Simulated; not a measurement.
Geometry (Å), basis def2-TZVP:
```xyz
6

C      0.77636     0.00351    -0.30054
C     -0.36815     0.72391     0.22613
C     -0.37648    -0.73060     0.18761
H      1.82649    -0.01070     0.00894
H     -1.00021     1.44688    -0.30617
H     -1.01662    -1.41710    -0.38201
```

Output of a run of the program:

```
Functional definition: HF
integrals: 0.02 GiB planned
831 factors; their error is unknown
mean field: 0.23 GiB planned
mean field evaluation 1: about -3132.4805 eV, gradient 1.3e1 eV
mean field evaluation 2: about -3133.8914 eV, gradient 4.3e0 eV
mean field evaluation 4: about -3134.1028 eV, gradient 5.2e-1 eV
mean field evaluation 8: about -3134.1611 eV, gradient 4.6e-1 eV
mean field -3134.16196403 eV, -115.1783277669 hartree, gradient 1.6e-5 eV, S^2 2.031773; 0 other end points of the search recorded, 0 dependent functions left out
the calculation of the forces begins
reference -3134.16196403 eV, -115.1783277669 hartree; 12, 10 occupied and 99, 101 virtual orbitals, 831 factors
relax step   1: F+E_penalty+E_count = -3134.16196403 eV  Δ(F+E_penalty+E_count) = +0.000e0 eV  max|allowed force component| = 3.282e-1 eV/Å  Δτ_max = 0.0000 Å  (47 SCF iters, accepted)
these checks for a lower state are left out or cut short: starts, cluster_reference, orbital_swaps, neighbouring_geometries, increment
integrals: 0.02 GiB planned
831 factors; their error is unknown
mean field: 0.23 GiB planned
mean field evaluation 16: about -3134.1117 eV, gradient 6.0e-1 eV
mean field -3134.16887920 eV, -115.1785818948 hartree, gradient 1.4e-5 eV, S^2 2.031326; 0 other end points of the search recorded, 0 dependent functions left out
the calculation of the forces begins
reference -3134.16887920 eV, -115.1785818948 hartree; 12, 10 occupied and 99, 101 virtual orbitals, 831 factors
relax step   2: F+E_penalty+E_count = -3134.16887920 eV  Δ(F+E_penalty+E_count) = -6.915e-3 eV  max|allowed force component| = 9.693e-2 eV/Å  Δτ_max = 0.0101 Å  (41 SCF iters, accepted)
these checks for a lower state are left out or cut short: starts, cluster_reference, orbital_swaps, neighbouring_geometries, increment
integrals: 0.02 GiB planned
831 factors; their error is unknown
mean field: 0.23 GiB planned
mean field -3134.16964841 eV, -115.1786101625 hartree, gradient 1.3e-5 eV, S^2 2.031118; 0 other end points of the search recorded, 0 dependent functions left out
the calculation of the forces begins
reference -3134.16964841 eV, -115.1786101625 hartree; 12, 10 occupied and 99, 101 virtual orbitals, 831 factors
relax step   3: F+E_penalty+E_count = -3134.16964841 eV  Δ(F+E_penalty+E_count) = -7.692e-4 eV  max|allowed force component| = 1.819e-2 eV/Å  Δτ_max = 0.0040 Å  (42 SCF iters, accepted)
these checks for a lower state are left out or cut short: starts, cluster_reference, orbital_swaps, neighbouring_geometries, increment
integrals: 0.02 GiB planned
831 factors; their error is unknown
mean field: 0.23 GiB planned
mean field evaluation 32: about -3134.1690 eV, gradient 4.5e-1 eV
mean field -3134.16966986 eV, -115.1786109508 hartree, gradient 1.3e-5 eV, S^2 2.031097; 0 other end points of the search recorded, 0 dependent functions left out
the calculation of the forces begins
reference -3134.16966986 eV, -115.1786109508 hartree; 12, 10 occupied and 99, 101 virtual orbitals, 831 factors
relax step   4: F+E_penalty+E_count = -3134.16966986 eV  Δ(F+E_penalty+E_count) = -2.145e-5 eV  max|allowed force component| = 1.316e-2 eV/Å  Δτ_max = 0.0015 Å  (42 SCF iters, accepted)
these checks for a lower state are left out or cut short: starts, cluster_reference, orbital_swaps, neighbouring_geometries, increment
integrals: 0.02 GiB planned
831 factors; their error is unknown
mean field: 0.23 GiB planned
mean field -3134.16967788 eV, -115.1786112457 hartree, gradient 1.3e-5 eV, S^2 2.031079; 0 other end points of the search recorded, 0 dependent functions left out
the calculation of the forces begins
reference -3134.16967788 eV, -115.1786112457 hartree; 12, 10 occupied and 99, 101 virtual orbitals, 831 factors
relax step   5: F+E_penalty+E_count = -3134.16967788 eV  Δ(F+E_penalty+E_count) = -8.025e-6 eV  max|allowed force component| = 2.111e-3 eV/Å  Δτ_max = 0.0016 Å  (42 SCF iters, accepted)
integrals: 0.02 GiB planned
831 factors; their error is unknown
mean field: 0.23 GiB planned
mean field evaluation 64: about -3134.1697 eV, gradient 1.3e-5 eV
mean field -3134.16967788 eV, -115.1786112457 hartree, gradient 1.3e-5 eV, S^2 2.031079; 1 other end points of the search recorded, 0 dependent functions left out
the calculation of the forces begins
reference -3134.16967788 eV, -115.1786112457 hartree; 12, 10 occupied and 99, 101 virtual orbitals, 831 factors
Total energy: -3134.16967788 eV, -115.1786112457 hartree
Atom 0 at     0.773325     0.003509    -0.299812 Å, force    -0.000209    -0.000038     0.001475 eV/Å
Atom 1 at    -0.368351     0.719165     0.223898 Å, force     0.001588     0.002111    -0.001256 eV/Å
Atom 2 at    -0.376629    -0.725742     0.185636 Å, force     0.001565    -0.002060    -0.001367 eV/Å
Atom 3 at     1.813464    -0.010593     0.007688 Å, force     0.000348    -0.000010     0.000308 eV/Å
Atom 4 at    -0.992064     1.437324    -0.304051 Å, force    -0.001653    -0.001249     0.000387 eV/Å
Atom 5 at    -1.008364    -1.407766    -0.379391 Å, force    -0.001639     0.001246     0.000453 eV/Å
Dipole moment:    -0.029890     0.005356    -0.195777 e Å
```

**Question.** Write an input that produces this run.

**Answer.** This is not unique; one that fits is 
Input:
```yaml
crystal:
  periodic: [false, false, false]
  atoms:
    - {symbol: C, position_ang: [0.77635843, 0.00351058, -0.30053964]}
    - {symbol: C, position_ang: [-0.36815086, 0.72391294, 0.22613118]}
    - {symbol: C, position_ang: [-0.37648399, -0.73060304, 0.18761481]}
    - {symbol: H, position_ang: [1.82648590, -0.01070097, 0.00894141]}
    - {symbol: H, position_ang: [-1.00020958, 1.44688154, -0.30616980]}
    - {symbol: H, position_ang: [-1.01661776, -1.41710348, -0.38200967]}
basis:
  gaussian:
    orbitals: def2-TZVP
hamiltonian:
  xc: {name: HF}
total_charge: -1
magnetization: {spin_polarized: true, initial_magnetization: 2}
relax: {f_tol: 0.003, max_steps: 100}
```
